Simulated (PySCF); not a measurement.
## Computed structure and properties of [RaSF]−

System: [RaSF]− (singlet); start: template (Cs). Method: PySCF 2.14.0, RKS PBE0, Ra CRENBL with ECP78, S def2-SVP, F def2-SVP; non-relativistic Hamiltonian with scalar-relativistic core potentials where named; density fitting; no spin-orbit coupling.

Input of the relaxation:

```python
mol = gto.M(atom='''
Ra    -0.13115     0.00000    -0.19411
S      2.31585     0.00000     0.90099
F     -2.33695     0.00000     0.79309''',
    basis={'Ra': 'CRENBL', 'S': 'def2-SVP', 'F': 'def2-SVP'},
    ecp={'Ra': 'CRENBL'},
    charge=-1, spin=0)
mf = dft.RKS(mol, xc='PBE0')
mf.grids.atom_grid = (50, 194)
mf = mf.density_fit()  # fitting sets: Ra AutoAux, S def2-universal-JKFIT, F def2-universal-JKFIT
mf.conv_tol = 1e-08; mf.max_cycle = 55
mf.kernel(dm0)  # dm0: converged density of the start geometry
# quasi-Newton relaxation in Cartesian coordinates to a largest gradient under 0.00045 Eh/bohr, steps kept in the point group
```

Run from Python with OMP_NUM_THREADS=2; the lines above give its settings. Where DIIS fails, smearing, a level shift and second-order steps follow.
It took 9.8 s on 2 threads of Arm Neoverse V2, on a shared host, from the converged density of the start.

Course of the relaxation:

```
step  energy above end (eV)  largest force component within the symmetry (eV/Å)
   0                 0.1302                                               1.472
   1                 0.0464                                               0.690
   2                 0.0169                                               0.189
   3                 0.0108                                               0.173
   4                 0.0055                                               0.204
   5                 0.0017                                               0.158
   6                 0.0003                                               0.063
   7                 0.0001                                               0.017
   8                 0.0000                                               0.004
```

Relaxed geometry (Cs):

```xyz
3

Ra   -0.1950    0.0000   -0.4074
S     2.2089    0.0000    1.0102
F    -2.1662    0.0000    0.8971
```

```csv
contact,Å
Ra1–S2 (S),2.791
Ra1–F3 (F),2.364
```

On the finer grid (75, 302):

```yaml
HOMO: -0.24 eV
LUMO: 1.64 eV
Dipole_about_the_centre_of_mass: 10.33 D
Set_of_Mulliken_populations_of_Ra1_outside_the_core_potential: s 2.29, p 6.33, d 1.04
D3_BJ_dispersion_energy_not_in_the_energies: -0.043 eV
```

```csv
atom,Mulliken (e),Löwdin (e),spin (e)
Ra1,0.35,0.05,0.00
S2,-0.75,-0.52,0.00
F3,-0.60,-0.53,0.00
```

The gap is small, and the closed shell wasn't tested for a lower spin-broken solution.

On the grid (50, 194), as all that follows. Harmonic modes: a minimum; lowest 78 cm⁻¹ (negative: unstable), highest 399 cm⁻¹, zero-point energy 0.048 eV.

Rigid scan of S along the line from its metal:

| distance to S2 (Å) | energy (eV) |
| --- | --- |
| 2.49 | 0.568 |
| 2.59 | 0.224 |
| 2.69 | 0.050 |
| 2.79 | 0.000 |
| 2.89 | 0.040 |
| 2.99 | 0.142 |
| 3.09 | 0.287 |
| 3.24 | 0.551 |

Taking off one F (charge -1, singlet; the rest: singlet) in vacuum, both parts rigid, costs 4.91 eV; the small basis without counterpoise inflates it.

Rigid scan of F along the line from its metal:

```json
{"distance to F3 (Å)": "2.06", "energy (eV)": "0.704"}
{"distance to F3 (Å)": "2.16", "energy (eV)": "0.277"}
{"distance to F3 (Å)": "2.26", "energy (eV)": "0.063"}
{"distance to F3 (Å)": "2.36", "energy (eV)": "0.000"}
{"distance to F3 (Å)": "2.46", "energy (eV)": "0.041"}
{"distance to F3 (Å)": "2.56", "energy (eV)": "0.149"}
{"distance to F3 (Å)": "2.76", "energy (eV)": "0.471"}
{"distance to F3 (Å)": "3.06", "energy (eV)": "1.035"}
{"distance to F3 (Å)": "3.46", "energy (eV)": "1.734"}
{"distance to F3 (Å)": "3.96", "energy (eV)": "2.405"}
```

One start shape was tried, so this needn't be the lowest isomer.
